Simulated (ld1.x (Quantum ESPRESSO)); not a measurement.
**Building the ultrasoft potential for Fe (PBE, scalar-relativistic).**

The input file (ld1.x (Quantum ESPRESSO) 7.5):

```
&input
   title='Fe', zed=26., rel=1, dft='PBE', iswitch=3,
   config='[Ar] 3d6 4s2 4p0 4f-2',
   nld=4, rlderiv=1.90, eminld=-9.0, emaxld=5.0, deld=0.04
 /
 &inputp
   pseudotype=3, tm=.true., lloc=-1, rcloc=1.05,
   nlcc=.true.,
   file_pseudopw='Fe.UPF', file_wfcaegen='ae.wfc', file_wfcncgen='nc.wfc', file_beta='beta', file_chi='chi', file_wfcusgen='us.wfc'
 /
8
3S  1  0   2.00   0.00  1.25  1.40  0.0
4S  2  0   2.00   0.00  1.25  1.40  0.0
3P  2  1   6.00   0.00  1.25  1.60  0.0
4P  3  1   0.00   0.00  1.25  1.60  0.0
3D  3  2   6.00   0.00  1.10  1.50  0.0
3D  3  2   0.00   0.80  1.10  1.50  0.0
4F  4  3  -2.00  -0.20  1.60  1.75  0.0
4F  4  3  -2.00   0.35  1.60  1.75  0.0
 &test
   configts(1)='3s2 3p6 3d6 4s2 4p0'
 /
```

Command:

```bash
ld1.x < Fe.in > Fe.out
```

The program printed (shortened: banner, matrices, multipoles, cross overlaps and the repeated all-electron block are left out):

```
[... start of the log left out ...]
       Zero norm: self consistency problem; state:  4 (l=  0, j=0.0)

       Warning: n=1, l=0 expected 0 nodes, found 1
       Setting wfc to zero for this iteration
       (This warning will only be printed once per wavefunction)

       Warning: n=2, l=1 expected 0 nodes, found 1
       Setting wfc to zero for this iteration
       (This warning will only be printed once per wavefunction)

       Zero norm: self consistency problem; state:  2 (l=  1, j=0.0)
       Zero norm: self consistency problem; state:  4 (l=  0, j=0.0)
       Zero norm: self consistency problem; state:  4 (l=  0, j=0.0)
       Zero norm: self consistency problem; state:  4 (l=  0, j=0.0)
       Zero norm: self consistency problem; state:  4 (l=  0, j=0.0)

       Warning: n=3, l=2 expected 0 nodes, found 1
       Setting wfc to zero for this iteration
       (This warning will only be printed once per wavefunction)

       Zero norm: self consistency problem; state:  3 (l=  2, j=0.0)
       Zero norm: self consistency problem; state:  4 (l=  0, j=0.0)
       Zero norm: self consistency problem; state:  2 (l=  1, j=0.0)
       Zero norm: self consistency problem; state:  4 (l=  0, j=0.0)
       Zero norm: self consistency problem; state:  2 (l=  1, j=0.0)
       Zero norm: self consistency problem; state:  4 (l=  0, j=0.0)
       Zero norm: self consistency problem; state:  1 (l=  0, j=0.0)
       Zero norm: self consistency problem; state:  2 (l=  1, j=0.0)
       Zero norm: self consistency problem; state:  3 (l=  2, j=0.0)

 %%%%%%%%%%%%%%%%%%%%%%%%%%%%%%%%%%%%%%%%%%%%%%%%%%%%%%%%%%%%%%%%%%%%%%%%%%%%%%
     Error in routine chargeps (1):
     negative rho
 %%%%%%%%%%%%%%%%%%%%%%%%%%%%%%%%%%%%%%%%%%%%%%%%%%%%%%%%%%%%%%%%%%%%%%%%%%%%%%

     stopping ...
```

The run stopped because the pseudo-density turned negative during the self-consistent test, most likely because a state had been found with a wrong node count and its wave set to zero before.

The run took about 1.2 s on one core of a shared server CPU.
